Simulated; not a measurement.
Reactions of CH6AlBS, SMILES `[CH3][AlH][BH]S`.

Computed with an electronic-structure code on PBE0-D4/def2-TZVP structures; ΔE is electronic, products minus reactants. CCSD(T)/CBS adds triple-zeta CCSD(T) − MP2 to the extrapolated MP2 energy (def2 sets, frozen cores). This one scheme is used for every species. Functionals use def2-TZVPP. For Se outer-core shells are correlated without core-valence functions, which leaves a few kJ/mol of doubt a bond. Scalar relativity is left out up to krypton. One conformer a species, not always the lowest. Close contacts that the SMILES don't draw, and that count in the energies: S···Al 2.56 Å in `[CH3][AlH][O]CS`.

```csv
reaction,CCSD(T)/CBS(def2) (kJ/mol)
`[CH3][AlH][BH]S` + `CC` → `CC[BH][AlH][CH3]` + H₂S,117
`[CH3][AlH][BH]S` + CH₃OH → `C[O][AlH][BH]S` + CH₄,-147
`[CH3][AlH][BH]S` + HCl → `[CH3][AlH][Cl]` + `BS`,-198
`[CH3][AlH][BH]S` + `N=C(Cl)[SeH]` → `SBCl` + `[CH3][AlH][C](=N)[SeH]`,?
`[CH3][AlH][BH]S` + `OCS` → `[CH3][AlH][O]CS` + `BS`,?
`[CH3][AlH][BH]S` + `N[SiH3]` → `[SiH3]NBS` + `[CH3][AlH2]`,-133
`[CH3][AlH][BH]S` + `CBN` → `CB[NH][AlH][CH3]` + `BS`,-106
`[CH3][AlH][BH]S` + H₂ → `[BH2][AlH][CH3]` + H₂S,?
`[CH3][AlH][BH]S` + PH₃ → `PBS` + `[CH3][AlH2]`,-40
`[CH3][AlH][BH]S` + `O[SiH3]` → `[CH3][AlH][O][SiH3]` + `BS`,-192
```

Q: Fill in the missing values. (An estimate is asked.)

A: The calculation gave: `[CH3][AlH][BH]S` + `N=C(Cl)[SeH]` → `SBCl` + `[CH3][AlH][C](=N)[SeH]`: -170.5 kJ/mol; `[CH3][AlH][BH]S` + `OCS` → `[CH3][AlH][O]CS` + `BS`: -190.9 kJ/mol; `[CH3][AlH][BH]S` + H₂ → `[BH2][AlH][CH3]` + H₂S: +90.1 kJ/mol.

Largest T1 diagnostic: 0.016, for `PBS`.

Wall-clock times of runs on species here (2 to 15 atoms): PBE0-D4/def2-TZVPP single point (26 runs), 0.05 to 7.5 s each; PBE0-D4/def2-TZVP relaxation (26 runs), 0.15 s to 3.6 min each; CCSD(T)/def2-TZVPP single point (26 runs), 0.1 s to 19 min each; PBE0-D4/def2-TZVP vibrational analysis (23 runs), 0.15 s to 3.6 min each. They ran on 2 to 4 threads of various AMD EPYC, Arm Neoverse and Intel Xeon processors (where recorded). Some hosts were shared with other jobs. The program was a development build.
